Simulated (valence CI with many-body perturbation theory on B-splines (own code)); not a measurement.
# Energy levels of Cm¹⁴⁺

Computed by relativistic CI+MBPT: four valence electrons over a frozen Dirac-Fock core [Xe] 4f14 5d10, radial functions for each j: 7 s, 7 p, 7 d, 7 f, 4 g, 2 h, with the one-electron correlation potential Σ1, the two-electron term Σ2, the three-electron term Σ3, Breit, model QED; selected CI, second order for the rest, scaled by the run's own slope (own B-spline code, finite nucleus).

No measured levels were compared; by estimate terms of the open shell hold to a few per cent of their energy, and close levels can change places; configurations with another count of f electrons can be misplaced by thousands of cm⁻¹. Among the levels kept, up to 290 cm⁻¹ of a level comes from second order outside the variational space, and about a tenth of that is noise between levels of different J, which matters for small intervals.

Levels 91 to 135 of 210, with energies above the lowest level, (6s^2 6p1/2^2) J=0. "Leading %" is the weight of the configuration and term that name the level; weights of strongly mixed levels are sums over their largest components and can fall short. In the jj column 3d3/2^4 stands for four electrons in 3d with j = 3/2. Lifetimes count E1, E2, E3, M1 and M2 decay at the calculated energies, and are blank where another channel may lead or the interval is too uncertain; long ones can be off by a factor of two.

```csv
No.,Configuration,Term,J,E (eV),Leading %,g,Lifetime,Leading jj
91,5f3.6s,5F°,3,48.988,82,1.224,13.1 ns,5f5/2^2 5f7/2 6s (66 %)
92,5f3.6s,3G°,4,49.133,26,1.049,6.44 ns,5f5/2^2 5f7/2 6s (75 %)
93,5f3.6s,5G°,3,49.148,65,0.945,2.98 ns,5f5/2^2 5f7/2 6s (59 %)
94,5f3.6s,5I°,8,49.310,83,1.227,18.3 ms,5f5/2 5f7/2^2 6s (50 %)
95,5f2.6s.6p,3P°,1,49.313,48,1.344,403 ps,5f7/2^2 6s 6p1/2 (59 %)
96,5f3.6s,5S°,2,49.530,53,1.715,2.87 ns,5f5/2^2 5f7/2 6s (52 %)
97,5f3.6s,5F°,4,49.634,56,1.241,8.79 ns,5f5/2^2 5f7/2 6s (56 %)
98,5f3.6s,3I°,5,49.735,52,1.056,27.8 ns,5f5/2^2 5f7/2 6s (86 %)
99,6s.6p3,3D°,1,50.020,20,0.943,45.9 ps,6s 6p1/2^2 6p3/2 (47 %)
100,5f3.6s,3H°,4,50.110,36,0.991,3.30 ns,5f5/2^2 5f7/2 6s (47 %)
101,5f.6s.6p2,5G°,3,50.154,28,1.115,1.10 ns,5f5/2 6s 6p1/2 6p3/2 (58 %)
102,5f3.6s,5S°,2,50.161,20,1.295,2.49 ns,5f5/2 6s 6p1/2 6p3/2 (42 %)
103,5f3.6s,5G°,5,50.302,39,1.251,8.21 ns,5f5/2 5f7/2^2 6s (58 %)
104,5f3.6s,3I°,6,50.325,30,1.052,26.8 ns,5f5/2^2 5f7/2 6s (75 %)
105,5f3.6s,3G°,3,50.674,77,0.832,1.23 ns,5f5/2^2 5f7/2 6s (70 %)
106,5f3.6s,5D°,1,50.746,30,1.146,76.9 ps,5f5/2^2 5f7/2 6s (33 %)
107,5f3.6s,5G°,6,50.788,33,1.110,8.74 ns,5f5/2^2 5f7/2 6s (48 %)
108,5f3.6s,5D°,0,50.850,70,,10.1 ns,5f5/2^2 5f7/2 6s (89 %)
109,5f.6s.6p2,5F°,2,50.879,14,1.025,2.32 ns,5f5/2 6s 6p1/2 6p3/2 (39 %)
110,5f3.6s,3K°,7,51.095,63,1.006,19.6 ns,5f5/2^2 5f7/2 6s (67 %)
111,5f.6s.6p2,5F°,1,51.119,58,0.335,478 ps,5f5/2 6s 6p1/2 6p3/2 (76 %)
112,5f.6s.6p2,5G°,4,51.137,45,1.195,1.52 ns,5f5/2 6s 6p1/2 6p3/2 (54 %)
113,5f3.6s,5G°,5,51.230,38,1.156,11.0 ns,5f5/2 5f7/2^2 6s (82 %)
114,5f3.6s,5D°,3,51.346,42,1.263,1.05 ns,5f5/2^2 5f7/2 6s (43 %)
115,5f3.6s,3G°,4,51.482,50,1.093,1.86 ns,5f5/2 5f7/2^2 6s (67 %)
116,5f3.6s,3F°,2,51.533,42,1.007,1.67 ns,5f5/2^2 5f7/2 6s (82 %)
117,5f3.6s,3I°,6,51.550,44,1.010,23.7 ns,5f5/2 5f7/2^2 6s (70 %)
118,5f3.6s,3K°,8,51.761,47,1.096,5.62 ms,5f5/2^2 5f7/2 6s (62 %)
119,5f3.6s,1K°,7,51.772,45,1.023,69.4 ns,5f5/2^2 5f7/2 6s (78 %)
120,5f3.6s,3D°,3,51.824,41,1.173,1.93 ns,5f5/2 5f7/2^2 6s (40 %)
121,5f3.6s,5D°,1,51.907,36,1.052,1.74 ns,5f5/2^2 5f7/2 6s (55 %)
122,5f3.6s,3D°,2,51.936,30,1.157,1.24 ns,5f5/2 5f7/2^2 6s (40 %)
123,5f3.6s,3I°,5,52.008,28,1.026,1.28 ns,5f5/2^2 5f7/2 6s (50 %)
124,5f3.6s,3H°,6,52.159,62,1.162,30.1 ns,5f5/2 5f7/2^2 6s (65 %)
125,5f3.6s,5D°,4,52.231,36,1.254,945 ps,5f5/2 5f7/2^2 6s (36 %)
126,5f3.6s,3D°,1,52.239,43,1.046,972 ps,5f5/2^2 5f7/2 6s (66 %)
127,5f3.6s,3F°,4,52.370,30,1.074,3.05 ns,5f5/2^2 5f7/2 6s (59 %)
128,5f3.6s,3G°,3,52.407,56,0.960,893 ps,5f5/2^2 5f7/2 6s (63 %)
129,5f.6s.6p2,5G°,5,52.642,39,1.173,2.66 ns,5f7/2 6s 6p1/2 6p3/2 (56 %)
130,5f3.6s,3I°,7,52.648,49,1.010,369 ns,5f5/2 5f7/2^2 6s (76 %)
131,5f3.6s,3H°,5,52.673,22,1.053,2.66 ns,5f5/2 5f7/2^2 6s (48 %)
132,5f3.6s,3I°,6,52.700,61,1.090,13.6 ns,5f5/2 5f7/2^2 6s (53 %)
133,5f3.6s,3F°,3,52.905,25,1.135,599 ps,5f5/2 5f7/2^2 6s (39 %)
134,5f3.6s,3P°,0,52.971,65,,5.40 ns,5f5/2 5f7/2^2 6s (90 %)
135,5f3.6s,5D°,2,52.974,19,1.063,338 ps,5f5/2 5f7/2^2 6s (48 %)
```

Where two levels of one J and parity lie close, their mixing, g and order are uncertain.

Timing: the run behind this took 4.7 min on one thread of Intel Xeon at 2.3 GHz. The host was shared with other jobs.
